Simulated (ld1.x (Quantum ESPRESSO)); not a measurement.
## BP86 TM dataset for americium, scalar-relativistic all-electron reference.

The input file (ld1.x (Quantum ESPRESSO) 7.5):

```
&input
   title='Am', zed=95., rel=1, dft='BP', iswitch=3,
   config='[Rn] 5f7 6d0 7s1 7p0',
   nld=4, rlderiv=2.70, eminld=-11.0, emaxld=5.0, deld=0.04
 /
 &inputp
   pseudotype=2, tm=.true., lloc=2,
   nlcc=.true., rcore=0.55,
   file_pseudopw='Am.UPF', file_wfcaegen='ae.wfc', file_wfcncgen='nc.wfc', file_beta='beta', file_chi='chi'
 /
4
6S  1  0   2.00   0.00  1.30  1.30  0.0
6P  2  1   6.00   0.00  2.50  2.50  0.0
5F  4  3   7.00   0.00  0.95  0.95  0.0
5D  3  2  10.00   0.00  0.85  0.85  0.0
 &test
   configts(1)='5d10 5f7 6s2 6p6 6d0 7s1 7p0'
 /
```

Command:

```bash
ld1.x < Am.in > Am.out
```

Output (shortened: banner, matrices, multipoles, cross overlaps and the repeated all-electron block are left out):

```
[... start of the log left out ...]

     --------------------- Generating NC pseudopotential ---------------------

      Generating local pot.: lloc=2, matching radius rcloc =   0.8500

      Computing core charge for nlcc:

       r > 0.55 : true rho core
       r < 0.55 : rho core = a sin(br)/r    a=  96.43  b=   4.46

      Integrated core pseudo-charge :  21.22

      Wfc   6S  rcut= 1.311  Using Troullier-Martins method

      Wfc   6P  rcut= 2.512  Using Troullier-Martins method

      Wfc   5F  rcut= 0.948  Using Troullier-Martins method

       Warning: n=2, l=0 expected 1 nodes, found 2
       Setting wfc to zero for this iteration
       (This warning will only be printed once per wavefunction)

     ------------------- End of pseudopotential generation -------------------

     Computing logarithmic derivative in   2.69095

       Warning: n=2, l=1 expected 0 nodes, found 2
       Setting wfc to zero for this iteration
       (This warning will only be printed once per wavefunction)

 %%%%%%%%%%%%%%%%%%%%%%%%%%%%%%%%%%%%%%%%%%%%%%%%%%%%%%%%%%%%%%%%%%%%%%%%%%%%%%
     Error in routine run_pseudo (1):
     Errors in PS-KS equation
 %%%%%%%%%%%%%%%%%%%%%%%%%%%%%%%%%%%%%%%%%%%%%%%%%%%%%%%%%%%%%%%%%%%%%%%%%%%%%%

     stopping ...
```

The run stopped because the pseudo-atom solver did not find the valence states with the expected number of nodes, which is the usual sign of a ghost state.

The run took about 0.69 s on one core of a shared server CPU.
